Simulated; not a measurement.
# Nudged elastic band run: CH$_{6}$GeO$_{2}$Si

input.yaml

```yaml
crystal:
  periodic: [false, false, false]
  atoms:
    - { symbol: C, position_ang: [-1.267443, 0.834533, -0.113417] }
    - { symbol: O, position_ang: [-0.748178, 0.468829, 1.168899] }
    - { symbol: Si, position_ang: [0.523813, -0.649668, 1.250229] }
    - { symbol: Ge, position_ang: [1.040251, -0.320778, -1.062508] }
    - { symbol: O, position_ang: [-0.288061, 0.955482, -1.106659] }
    - { symbol: H, position_ang: [-2.051661, 0.087775, -0.40389] }
    - { symbol: H, position_ang: [-1.749444, 1.829622, 0.010538] }
    - { symbol: H, position_ang: [0.057452, -2.038258, 1.602735] }
    - { symbol: H, position_ang: [1.529697, -0.187421, 2.261245] }
    - { symbol: H, position_ang: [2.318232, 0.423762, -1.518715] }
    - { symbol: H, position_ang: [0.700543, -1.460977, -2.067857] }
basis:
  gaussian: { orbitals: def2-SVP }
hamiltonian:
  xc: pbe
neb:
  order_check: false
  images: 5
  f_tol: 0.05
  max_iterations: 60
  final_atoms:
    - { symbol: C, position_ang: [-1.18164443, 0.59662464, -0.06600934] }
    - { symbol: O, position_ang: [-0.71384543, -0.19488869, 1.24367243] }
    - { symbol: Si, position_ang: [1.07517643, -1.02529656, 1.3763688] }
    - { symbol: Ge, position_ang: [1.23828905, -0.35145003, -0.978572] }
    - { symbol: O, position_ang: [-0.11619681, 0.97584752, -0.75007298] }
    - { symbol: H, position_ang: [-1.8578066, -0.15195436, -0.55543518] }
    - { symbol: H, position_ang: [-1.75246348, 1.45585836, 0.34876136] }
    - { symbol: H, position_ang: [-1.36364051, -0.90223242, 1.43122183] }
    - { symbol: H, position_ang: [1.73573617, 0.32205273, 1.72612571] }
    - { symbol: H, position_ang: [2.37127324, 0.48047092, -1.65063582] }
    - { symbol: H, position_ang: [0.63032338, -1.26213113, -2.1048248] }
  initial_path:
    images:
      - { positions_ang: [[-1.267443, 0.834533, -0.113417], [-0.748178, 0.468829, 1.168899], [0.523813, -0.649668, 1.250229], [1.040251, -0.320778, -1.062508], [-0.288061, 0.955482, -1.106659], [-2.051661, 0.087775, -0.40389], [-1.749444, 1.829622, 0.010538], [0.057452, -2.038258, 1.602735], [1.529697, -0.187421, 2.261245], [2.318232, 0.423762, -1.518715], [0.700543, -1.460977, -2.067857]] }
      - { positions_ang: [[-1.23050149, 0.75362628, -0.08683537], [-0.71725189, 0.43212541, 1.19194813], [0.53309791, -0.70236944, 1.16548996], [1.04968857, -0.28279724, -1.07556167], [-0.27233528, 0.99220313, -1.0735833], [-1.96185221, -0.01589572, -0.41129737], [-1.8069741, 1.70443499, 0.03603925], [-0.13208912, -1.63181432, 1.6321921], [1.5985658, -0.30161397, 2.15148849], [2.35046778, 0.4077918, -1.4336581], [0.65438502, -1.41278992, -2.07562212]] }
      - { positions_ang: [[-1.19355997, 0.67271955, -0.06025374], [-0.68632578, 0.39542181, 1.21499726], [0.54238281, -0.75507087, 1.08075091], [1.05912614, -0.24481648, -1.08861534], [-0.25660955, 1.02892425, -1.0405076], [-1.87204342, -0.11956643, -0.41870473], [-1.8645042, 1.57924798, 0.06154051], [-0.32163024, -1.22537064, 1.6616492], [1.6674346, -0.41580693, 2.04173198], [2.38270357, 0.39182159, -1.3486012], [0.60822704, -1.36460283, -2.08338724]] }
      - { positions_ang: [[-1.15661846, 0.59181283, -0.0336721], [-0.65539967, 0.35871822, 1.23804639], [0.55166772, -0.80777231, 0.99601187], [1.06856372, -0.20683572, -1.10166902], [-0.24088383, 1.06564538, -1.0074319], [-1.78223463, -0.22323715, -0.4261121], [-1.92203431, 1.45406096, 0.08704176], [-0.51117136, -0.81892695, 1.6911063], [1.7363034, -0.5299999, 1.93197548], [2.41493935, 0.37585139, -1.2635443], [0.56206906, -1.31641575, -2.09115237]] }
      - { positions_ang: [[-1.16496045, 0.59341677, -0.04445118], [-0.67488159, 0.17418258, 1.23992173], [0.72617062, -0.88028039, 1.12279751], [1.12513883, -0.25504049, -1.06063668], [-0.19932149, 1.03571276, -0.9216456], [-1.80742529, -0.19947622, -0.4692198], [-1.8655107, 1.4546601, 0.17428163], [-0.79532775, -0.84669544, 1.60447815], [1.73611432, -0.24598236, 1.86335889], [2.40038398, 0.41072457, -1.39257481], [0.5848205, -1.29832087, -2.09570985]] }
      - { positions_ang: [[-1.17330244, 0.5950207, -0.05523026], [-0.69436351, -0.01035306, 1.24179708], [0.90067353, -0.95278847, 1.24958316], [1.18171394, -0.30324526, -1.01960434], [-0.15775915, 1.00578014, -0.83585929], [-1.83261594, -0.17571529, -0.51232749], [-1.80898709, 1.45525923, 0.26152149], [-1.07948413, -0.87446393, 1.51784999], [1.73592525, 0.03803518, 1.7947423], [2.38582861, 0.44559774, -1.52160532], [0.60757194, -1.280226, -2.10026732]] }
      - { positions_ang: [[-1.18164443, 0.59662464, -0.06600934], [-0.71384543, -0.19488869, 1.24367243], [1.07517643, -1.02529656, 1.3763688], [1.23828905, -0.35145003, -0.978572], [-0.11619681, 0.97584752, -0.75007298], [-1.8578066, -0.15195436, -0.55543518], [-1.75246348, 1.45585836, 0.34876136], [-1.36364051, -0.90223242, 1.43122183], [1.73573617, 0.32205273, 1.72612571], [2.37127324, 0.48047092, -1.65063582], [0.63032338, -1.26213113, -2.1048248]] }
```

Launched with:

```bash
$ dft run input.yaml --threads 2 --pin off --max-ram 3072MiB --backend cpu --events-out ev --progress --plain --runs-dir out
```

Output, in part (warnings, iteration lines, the closing report on the highest movable image, with atoms numbered from 0):

```
NEB end point (image 0): max|allowed force component| = 1.611e-2 eV/Å (the criterion of neb.relax_end_points is 1.000e-2)
NEB end point (image 6): max|allowed force component| = 1.675e-2 eV/Å (the criterion of neb.relax_end_points is 1.000e-2)
NEB iter   1: max|band force component| = 1.054e1 eV/Å  barrier→ = 4.7306 eV  barrier← = 3.1315 eV  Δτ_max = 0.1934 Å  (202 SCF iters)
NEB iter   2: max|band force component| = 4.135e0 eV/Å  barrier→ = 2.8043 eV  barrier← = 1.2052 eV  Δτ_max = 0.1956 Å  (162 SCF iters)
NEB iter   3: max|band force component| = 1.699e0 eV/Å  barrier→ = 2.3110 eV  barrier← = 0.7119 eV  Δτ_max = 0.1241 Å  (156 SCF iters)
NEB iter   4: max|band force component| = 7.883e-1 eV/Å  barrier→ = 2.1725 eV  barrier← = 0.5734 eV  Δτ_max = 0.0543 Å  (150 SCF iters)
NEB iter   5: max|band force component| = 1.447e0 eV/Å  barrier→ = 2.1386 eV  barrier← = 0.5395 eV  CI = image 3  Δτ_max = 0.1986 Å  (150 SCF iters)
NEB iter   6: max|band force component| = 1.605e0 eV/Å  barrier→ = 2.5212 eV  barrier← = 0.9221 eV  CI = image 3  Δτ_max = 0.0515 Å  (155 SCF iters)
NEB iter   7: max|band force component| = 4.919e-1 eV/Å  barrier→ = 2.5053 eV  barrier← = 0.9062 eV  CI = image 3  Δτ_max = 0.0311 Å  (150 SCF iters)
NEB iter   8: max|band force component| = 1.854e-1 eV/Å  barrier→ = 2.5021 eV  barrier← = 0.9030 eV  CI = image 3  Δτ_max = 0.0245 Å  (155 SCF iters)
NEB iter   9: max|band force component| = 1.064e-1 eV/Å  barrier→ = 2.5005 eV  barrier← = 0.9014 eV  CI = image 3  Δτ_max = 0.0232 Å  (152 SCF iters)
NEB iter  10: max|band force component| = 8.694e-2 eV/Å  barrier→ = 2.5001 eV  barrier← = 0.9010 eV  CI = image 3  Δτ_max = 0.0338 Å  (155 SCF iters)
NEB iter  11: max|band force component| = 3.899e-2 eV/Å  barrier→ = 2.4999 eV  barrier← = 0.9008 eV  CI = image 3  Δτ_max = 0.0000 Å  (302 SCF iters)
Total energy: -69590.90555941 eV, -2557.4186088984 hartree
Atom 0 at    -1.211021     0.672492    -0.049969 Å, force    -0.002339     0.018590    -0.022057 eV/Å
Atom 1 at    -0.719824     0.283018     1.265601 Å, force     0.019217    -0.026977    -0.005243 eV/Å
Atom 2 at     0.752825    -0.987465     1.221470 Å, force     0.000193     0.035351     0.002990 eV/Å
Atom 3 at     1.113685    -0.322052    -1.073563 Å, force    -0.009893    -0.022958    -0.003059 eV/Å
Atom 4 at    -0.183482     0.994428    -0.910732 Å, force    -0.004852     0.004768     0.013668 eV/Å
Atom 5 at    -1.862434    -0.156966    -0.432472 Å, force    -0.003726    -0.001814     0.000841 eV/Å
Atom 6 at    -1.830947     1.579556     0.121760 Å, force     0.002180    -0.005645     0.000913 eV/Å
Atom 7 at    -0.834343    -0.995857     1.593903 Å, force    -0.002982    -0.002147     0.010236 eV/Å
Atom 8 at     1.822569    -0.258820     2.017364 Å, force     0.000369    -0.005347     0.008875 eV/Å
Atom 9 at     2.371077     0.449833    -1.552316 Å, force    -0.000441    -0.000627     0.003903 eV/Å
Atom 10 at     0.647097    -1.315266    -2.180446 Å, force     0.002272     0.006806    -0.011066 eV/Å
Dipole moment:    -0.014321    -0.182195    -0.116850 e Å
```

The forces met the threshold. Neighbouring images differ by up to 1.4 eV, so the band resolves the path poorly. A vibrational analysis at the climbing image gives one clearly imaginary mode, 1294i cm⁻¹: a first-order saddle point. The orbitals stay closed-shell, which can raise the energy where a bond breaks towards radicals; this wasn't checked here.

Final band (atoms are numbered from 1 in the order of the input):

| image | path coordinate (Å) | energy (kJ/mol) | Si3–H8 (Å) | O2–H8 (Å) |
| --- | --- | --- | --- | --- |
| 0 | 0.00 | 0.0 | 1.51 | 2.67 |
| 1 | 0.64 | 9.1 | 1.50 | 2.54 |
| 2 | 1.28 | 105.0 | 1.49 | 1.99 |
| 3 | 1.92 | 241.2 | 1.63 | 1.33 |
| 4 | 2.39 | 179.6 | 2.04 | 1.00 |
| 5 | 2.87 | 155.4 | 2.42 | 0.98 |
| 6 | 3.34 | 154.3 | 2.44 | 0.98 |

Run time: 54 s on 2 threads of AMD EPYC 9R45 96-Core Processor (Zen 5), with other jobs on the host, peak memory 0.19 GiB.
